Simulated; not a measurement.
Program: an electronic-structure code.

Input:

```yaml
crystal:
  periodic: [false, false, false]
  atoms:
    - { symbol: C, position_ang: [-0.096037, 1.099794, -1.70901] }
    - { symbol: C, position_ang: [0.936683, 1.053465, -0.545806] }
    - { symbol: Si, position_ang: [0.486056, -0.168575, 0.819202] }
    - { symbol: Si, position_ang: [0.311733, -2.290217, 0.060124] }
    - { symbol: C, position_ang: [-1.18115, 0.346062, 1.558987] }
    - { symbol: Cl, position_ang: [-1.180514, 2.132487, 2.071188] }
    - { symbol: H, position_ang: [-0.20094, 0.115189, -2.191722] }
    - { symbol: H, position_ang: [0.21574, 1.822024, -2.479446] }
    - { symbol: H, position_ang: [-1.087778, 1.407695, -1.342683] }
    - { symbol: H, position_ang: [1.928009, 0.800085, -0.953142] }
    - { symbol: H, position_ang: [1.021233, 2.059144, -0.10534] }
    - { symbol: H, position_ang: [1.464623, -0.075942, 1.881108] }
    - { symbol: H, position_ang: [-0.02863, -3.193611, 1.134777] }
    - { symbol: H, position_ang: [1.559805, -2.729868, -0.518807] }
    - { symbol: H, position_ang: [-0.71431, -2.394662, -0.950953] }
    - { symbol: H, position_ang: [-2.015403, 0.242574, 0.845128] }
    - { symbol: H, position_ang: [-1.438021, -0.226045, 2.466395] }
magnetization:
  spin_polarized: true
basis:
  gaussian: { orbitals: STO-3G }
hamiltonian:
  xc: b3lyp
  dispersion: d4
md:
  timestep: 0.5
  n_steps: 25
  ensemble: nve
  temperature: 1500.0
  initial_velocities: maxwell_boltzmann
  seed: 189418
  friction: 0.01
```

Launched with:

```bash
$ dft run input.yaml --threads 2 --pin off --max-ram 3072MiB --backend cpu --events-out ev --progress --plain --runs-dir out
```

Problem. Does this input run?

Solution. The input was rejected before any iteration.

```
Error: invalid value for `md.friction`: only applies to ensemble: nvt_langevin or npt_langevin — drop it or switch ensemble
```

Run time: the B3LYP-D4/STO-3G dynamics run behind this (17 atoms in its input) lasted 0.03 s of wall time on 2 threads of Arm Neoverse N1. The host was shared with other jobs. The program was a development build.
